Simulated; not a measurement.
The gradient vanishes at this geometry of Ge3H7 (point group C1).

```xyz
10

Ge     2.0412    -0.1610     0.3163
Ge    -0.0278    -0.7106    -0.8327
Ge    -1.9771     0.5822    -0.1985
H      2.6553    -1.4192     0.9529
H      1.7784     0.8846     1.4149
H      3.0574     0.4318    -0.6740
H     -0.3186    -2.2287    -0.7773
H     -1.6535     2.0792    -0.3307
H     -2.4010     0.2990     1.2559
H     -3.1545     0.2424    -1.1270
```
Charge 0, spin multiplicity 2.

A frequency calculation with PBE0/def2-TZVP, unrestricted as run follows. What does it show?

First-order saddle, 62i cm⁻¹. Vibrational wavenumbers (cm⁻¹): 62i, 60, 61, 223, 292, 312 (the lowest ones). The lowest imaginary mode moves mainly H4, H6, H5. Stepping along it and relaxing lowers the energy by 1.82 kJ/mol: the bonds are kept (that point against this one: another conformation, Ge–Ge–Ge–H torsions 54/66/67/173° against 5/54/66/114/126/173°), and the point group is then Cs (minimum). At the final point <S²> = 0.75.
